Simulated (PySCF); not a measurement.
From one molecule to another.

First species: C3H6Cl2GeO.
SMILES: `C[C](=O)[GeH2][CH](Cl)Cl`

Second species: B(NH3)Me3, C3H12BN.
Cartesian coordinates in Å at the PBE0-D3(BJ)/def2-SVP level; atoms count from 1:
```
atom  x, y, z in Å
B1    -0.0017    0.0015   -0.0968
N2    -0.0002   -0.0222    1.5731
H3    -0.9544    0.0013    1.9362
H4     0.5011    0.7852    1.9464
H5     0.4520   -0.8679    1.9233
C6     1.5668    0.0144   -0.5067
H7     1.6652    0.0270   -1.6051
H8     2.1210   -0.8781   -0.1599
H9     2.1124    0.9046   -0.1405
C10   -0.7928    1.3622   -0.4857
H11   -0.8352    1.4676   -1.5827
H12   -0.3054    2.2810   -0.1086
H13   -1.8425    1.3787   -0.1363
C14   -0.7797   -1.3551   -0.5246
H15   -1.8265   -1.3954   -0.1692
H16   -0.2792   -2.2790   -0.1788
H17   -0.8293   -1.4264   -1.6241
```

Levels: wB97X-D/def2-SVPD for dipole moment, HOMO energy, LUMO energy, HOMO–LUMO gap, static isotropic polarisability and electronic spatial extent ⟨r²⟩ about the centre of nuclear charge; TDDFT wB97X-D/def2-SVPD for lowest singlet excitation; TDA wB97X-D/def2-SVPD for lowest triplet excitation (Tamm–Dancoff); PBE0-D3(BJ)/def2-SVP for rotational constant A and rotational constant C. Geometries: PBE0-D3(BJ)/def2-SVP. Each structure is a single optimised conformer of the isolated species, non-relativistic unless stated; the electronic structure was computed with PySCF and density fitting.

Dipoles, sizes and rotational constants follow the conformer. The torsions of the flexible species, by atom-mapped SMILES:
- `[CH3:1][C:2](=[O:3])[GeH2:4][CH:5]([Cl:6])[Cl:7]`: C1–C2–Ge4–C5 105°, C2–Ge4–C5–Cl6 177°

Values for the first species:

```
Dipole moment                                                     : 2.28 D
HOMO energy                                                       : -9.03 eV
LUMO energy                                                       : 0.27 eV
HOMO–LUMO gap                                                     : 9.30 eV
Lowest singlet excitation                                         : 3.63 eV
Lowest triplet excitation (Tamm–Dancoff)                          : 3.05 eV
Static isotropic polarisability                                   : 97.9 au
Electronic spatial extent ⟨r²⟩ about the centre of nuclear charge : 1697 bohr²
Rotational constant A                                             : 1.855 GHz
Rotational constant C                                             : 0.653 GHz
```

Estimate the same properties for the second species, and the change in each.

```tsv
property	first	second	second less first
dipole moment	2.28 D	4.65 D	+2.37 D
HOMO energy	-9.03 eV	-9.28 eV	-0.25 eV
LUMO energy	0.27 eV	1.34 eV	+1.07 eV
HOMO–LUMO gap	9.30 eV	10.62 eV	+1.32 eV
lowest singlet excitation	3.63 eV	6.71 eV	+3.08 eV
lowest triplet excitation (Tamm–Dancoff)	3.05 eV	6.65 eV	+3.60 eV
static isotropic polarisability	97.9 au	67.1 au	-30.8 au
electronic spatial extent ⟨r²⟩ about the centre of nuclear charge	1697 bohr²	535 bohr²	-1162 bohr²
rotational constant A	1.855 GHz	3.919 GHz	+2.064 GHz
rotational constant C	0.653 GHz	3.837 GHz	+3.184 GHz
```

On the first: In atomic units the dipole is 0.90 e·bohr (1 au = 2.5417 D). The polarisability is 14.51 Å³ as a volume (1 au = 0.148185 Å³), or 1.00 au for each of the 98 electrons. Relativistic effects, spin–orbit coupling among them, are left out although an element past zinc is present.

On the second: The vertical singlet–triplet gap S1 − T1 is 0.06 eV (TDDFT singlet less Tamm–Dancoff triplet). The dipole equals about 15.5 × 10⁻³⁰ C·m (1 D = 3.33564 × 10⁻³⁰ C·m).

Wall-clock times with 13 to 17 atoms in the input: PBE0-D3(BJ)/def2-SVP geometry optimisation (2 runs), 94 s to 4.2 min each; TDDFT wB97X-D/def2-SVPD (2 runs), 90 s to 6.1 min each. They ran on one thread of Arm Neoverse N1 or Intel Xeon at 2.5 GHz. The times give a sense of scale, and aren't a controlled comparison. The hosts were shared with other jobs, which can slow a run.
